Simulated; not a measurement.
Reactions of C3H9BO (`BOCCC`).

Gas-phase electronic energies from the program, PBE0-D4/def2-TZVP geometries. CCSD(T)/CBS adds triple-zeta CCSD(T) − MP2 to the extrapolated MP2 energy (def2 sets, frozen cores). This one scheme is used for every species, atoms too. Open shells (•) are unrestricted, without spin–orbit coupling. Spin–orbit coupling would lower the free atoms: a little for B, C, O. Bonds to As are less sure, by a few kJ/mol each and by 10 to 20 or more in all where they break to atoms, as the def2 sets lack core-valence functions. Scalar relativity is left out up to krypton. Each species was taken in one conformer, which may not be the lowest.

(1) Order these by ΔE at CCSD(T)/CBS, lowest first. (Estimate.)
A. `BOCCC` + H₂ → `BOCC` + CH₄
B. `BOCCC` + `C=CCN` → `BNCC=C` + `CCCO`
C. `BOCCC` + `CCCBO` → `BCBO` + `CCCOCC`
D. `BOCCC` + `OC[AsH2]` → `B[AsH]CO` + `CCCO`
E. `BOCCC` + `CCO` → `BCCO` + `CCCO`
F. `BOCCC` → B• + 3 C• + 9 H• + O•
G. `BOCCC` → `CCB(C)O`

Largest T1 diagnostic: 0.014, for B•.

Answers

(1) G (-127.7 kJ/mol), A (-67.5 kJ/mol), B (-11.4 kJ/mol), D (+124.1 kJ/mol), E (+152.5 kJ/mol), C (+161.5 kJ/mol), F (+5477.7 kJ/mol).

Wall times of runs on species here: PBE0-D4/def2-TZVP vibrational analysis (12 runs), 0.15 s to 3.1 min each. They ran on 2 to 4 threads of various Arm Neoverse and Intel Xeon processors (where recorded). Some shared hosts; development build.
